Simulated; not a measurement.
Reactions of C₂H₁₀BNSi, SMILES `BN[SiH](C)C`.

Gas-phase electronic energies from the program, PBE0-D4/def2-TZVP geometries. CCSD(T)/CBS adds triple-zeta CCSD(T) − MP2 to the extrapolated MP2 energy (def2 sets, frozen cores). This one scheme is used for every species. Functionals use def2-TZVPP. B3LYP here is the variant with VWN-RPA as its local correlation; programs differ in this. No spin–orbit coupling; open shells (•) take unrestricted orbitals. For As, Br outer-core shells are correlated without core-valence functions, which leaves a few kJ/mol of doubt a bond. Scalar relativity is left out up to krypton. One conformer a species, not always the lowest.

```json
{"reaction": "`BN[SiH](C)C` + `BO` → `BO[SiH](C)C` + `BN`", "PBE0-D4 (kJ/mol)": "-45", "ωB97M-V (kJ/mol)": "-48", "B3LYP-D4 (kJ/mol)": "-50"}
{"reaction": "`BN[SiH](C)C` + HBr → `C[SiH](C)Br` + `BN`", "PBE0-D4 (kJ/mol)": "-64", "ωB97M-V (kJ/mol)": "-60", "B3LYP-D4 (kJ/mol)": "-58"}
{"reaction": "`BN[SiH](C)C` + `BN[SiH2]C` → `BN([SiH2]C)[SiH](C)C` + `BN`", "PBE0-D4 (kJ/mol)": "-8", "ωB97M-V (kJ/mol)": "-7", "B3LYP-D4 (kJ/mol)": "-7"}
{"reaction": "`BN[SiH](C)C` → `BN` + `C[Si]C`", "PBE0-D4 (kJ/mol)": "284", "ωB97M-V (kJ/mol)": "275", "B3LYP-D4 (kJ/mol)": "273"}
{"reaction": "`BN[SiH](C)C` + `C[SiH](F)F` → `C[Si](C)(F)F` + `BN[SiH2]C`", "PBE0-D4 (kJ/mol)": "-9", "ωB97M-V (kJ/mol)": "-9", "B3LYP-D4 (kJ/mol)": "-9"}
{"reaction": "`BN[SiH](C)C` → `BN(C)[SiH2]C`", "PBE0-D4 (kJ/mol)": "81", "ωB97M-V (kJ/mol)": "83", "B3LYP-D4 (kJ/mol)": "79"}
{"reaction": "`BN[SiH](C)C` → `BNC` + `C[SiH]`", "PBE0-D4 (kJ/mol)": "359", "ωB97M-V (kJ/mol)": "352", "B3LYP-D4 (kJ/mol)": "346"}
{"reaction": "`BN[SiH](C)C` → `B[NH]`• + `C[SiH]C`•", "PBE0-D4 (kJ/mol)": "468", "ωB97M-V (kJ/mol)": "496", "B3LYP-D4 (kJ/mol)": "464"}
{"reaction": "`BN[SiH](C)C` → `BN[SiH2]C` + `[CH2]` (triplet)", "PBE0-D4 (kJ/mol)": "481", "ωB97M-V (kJ/mol)": "487", "B3LYP-D4 (kJ/mol)": "475"}
{"reaction": "`BN[SiH](C)C` + `[SiH3][AsH2]` → `C[AsH][SiH3]` + `BN[SiH2]C`", "PBE0-D4 (kJ/mol)": "41", "ωB97M-V (kJ/mol)": "42", "B3LYP-D4 (kJ/mol)": "39"}
```

Q: Give the CCSD(T)/CBS values in the same order. (Best estimate.)

A: The calculation gave: -47, -60, -6, 281, -7, 81, 357, 500, 483, 39 kJ/mol.

Largest T1 diagnostic: 0.030, for `B[NH]`•, so its coupled-cluster energy is less sure.

Wall times of runs on species here (2 to 21 atoms): PBE0-D4/def2-TZVPP single point (19 runs), 0.5 to 9 s each on 2 to 4 threads, plus one NVIDIA H100 GPU for one of the runs; B97M-V/def2-TZVPP single point (18 runs), 1.1 to 15 s each on 2 to 4 threads, plus one NVIDIA H100 GPU for one of the runs; CCSD(T)/def2-TZVPP single point (19 runs), 0.89 s to 13 min each on 2 to 4 threads, plus one NVIDIA H100 GPU for 3 of the runs; PBE0-D4/def2-TZVP vibrational analysis (17 runs), 1.9 s to 3.8 min each on 2 to 4 threads. They ran on various AMD EPYC, Arm Neoverse and Intel Xeon processors (where recorded). Some hosts and some GPUs were shared, and the program was a development build.
